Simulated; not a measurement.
A nudged elastic band was laid between two geometries of C$_{2}$H$_{6}$BNOS (12 atoms, charge 0, multiplicity 1).

Method: RKS PBE-D4/STO-3G.

```json
{"movable images": "7", "climbing image": "yes", "spring": "5.0 eV/Å²", "optimiser": "quadratic models (default)", "start path": "IDPP", "force threshold": "0.03 eV/Å", "iteration limit": "60", "end points": "relaxed"}
```

Image 0:

```xyz
12
Properties=species:S:1:pos:R:3
O -0.759 2.989 -0.029
B -0.540 1.822 0.661
C 0.019 0.623 -0.173
N 0.291 -0.530 0.456
C 0.799 -1.622 -0.509
S -0.450 -2.957 -0.625
H -1.121 3.688 0.634
H -0.754 1.723 1.820
H 0.195 0.738 -1.275
H 0.985 -1.241 -1.540
H 1.758 -2.002 -0.087
H -0.345 -3.287 0.702
```

Image 8:

```xyz
12
Properties=species:S:1:pos:R:3
O -0.892 3.067 0.398
B -0.592 1.826 0.899
C -0.030 0.676 -0.006
N 0.273 -0.508 0.545
C 0.774 -1.534 -0.493
S -0.468 -2.871 -0.665
H -0.685 3.064 -0.613
H -0.779 1.679 2.054
H 0.121 0.853 -1.106
H 0.937 -1.090 -1.502
H 1.744 -1.930 -0.111
H -0.326 -3.288 0.634
```

Question: Which bonds break or form, and what moves?

Answer: No bond is made or broken. The dihedral H7–O1–B2–C3 goes from -180 to 0°.

Question: Give the energies along the band, and the barrier.

Answer: The run converged. The highest image is number 4 of 0 to 8, 1.14 eV above the first end and 1.14 eV above the last; the last end lies 0.00 eV above the first. A vibrational analysis at the climbing image gives one clearly imaginary mode, 1113i cm⁻¹: a first-order saddle point. Limits of this set-up: minimal basis.

```csv
image,path coordinate (Å),energy (eV),dihedral H7–O1–B2–C3 (°)
0,0.00,0.00,-180
1,0.33,0.01,-176
2,0.65,0.18,-157
3,0.98,0.71,-128
4,1.31,1.14,-93
5,1.70,0.58,-46
6,2.09,0.09,-8
7,2.48,0.01,0
8,2.87,0.00,0
```

Question: What is the geometry of the highest image?

Answer: 
```xyz
12
Properties=species:S:1:pos:R:3
O -1.259 2.893 0.203
B -0.844 1.712 0.752
C -0.129 0.613 -0.124
N 0.262 -0.523 0.478
C 0.940 -1.509 -0.495
S -0.155 -2.962 -0.712
H -0.674 3.713 0.207
H -1.120 1.424 1.877
H 0.077 0.786 -1.213
H 1.129 -1.071 -1.503
H 1.915 -1.799 -0.039
H -0.065 -3.332 0.605
```

Question: What are the harmonic wavenumbers there?

Answer: 1113i, 52, 132, 141, 186, 233, 330, 464, 492, 575, 805, 850, 898, 933, 986, 1053, 1142, 1211, 1249, 1337, 1364, 1479, 1579, 1586, 2886, 2887, 3171, 3201, 3324, 3852 cm⁻¹.

Run time: 110 s on 1 thread of Intel(R) Xeon(R) 6975P-C (Granite Rapids), on a shared host, peak memory 0.12 GiB.
